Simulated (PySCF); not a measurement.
Cl$_{3}$Ti (SMILES [Cl][Ti]([Cl])[Cl]), doublet, at a GFN2-xTB geometry (such geometries of metal compounds can be far from the true shape) (the multiplicity is a formal guess); WB97X/6-31G (PySCF).

This input is right and runs as meant.

Input for PySCF:
```python
from pyscf import gto, scf, dft

mol = gto.Mole()
mol.atom = '''
Ti
Cl 1 2.115581
Cl 1 2.115581 2 115.349791
Cl 1 2.115581 3 115.349791 2 138.477031
'''
mol.basis = '6-31g'
mol.spin = 1
mol.verbose = 4
mol.build()

mf = dft.UKS(mol)
mf.xc = 'wb97x'
mf.kernel()
mf.analyze()
```

It converges to -2230.06206 Eh.

Edit:
```diff
 Cl 1 2.115581
-Cl 1 2.115581 2 115.349791
+Cl 1 115.349791 2 2.115581
 Cl 1 2.115581 3 115.349791 2 138.477031
```

Problem. What happens when this is run?

Solution. Distance and angle are swapped in row 3. The run doesn't converge: `SCF not converged.`.

Edit:
```diff
 mf = dft.UKS(mol)
-mf.xc = 'wb97x'
+mf.xc = 'wb7x'
 mf.kernel()
```

Problem. What does the program do after this edit?

Solution. The functional is misspelt as wb7x. The program stops before any SCF cycle: `KeyError: "LibXCFunctional: name 'WB7X' not found."`.

Edit:
```diff
 mf.xc = 'wb97x'
+mf.max_cycle = 4
 mf.kernel()
```

Problem. Predict the outcome of the edited job.

Solution. max_cycle is too small for the SCF. The run doesn't converge: `SCF not converged.`.

Edit:
```diff
 mol.basis = '6-31g'
-mol.spin = 1
+mol.spin = 3
 mol.build()
```

Problem. What happens when this is run?

Solution. The spin was typed as 3, another state of the same parity. The run doesn't converge: `SCF not converged.`.
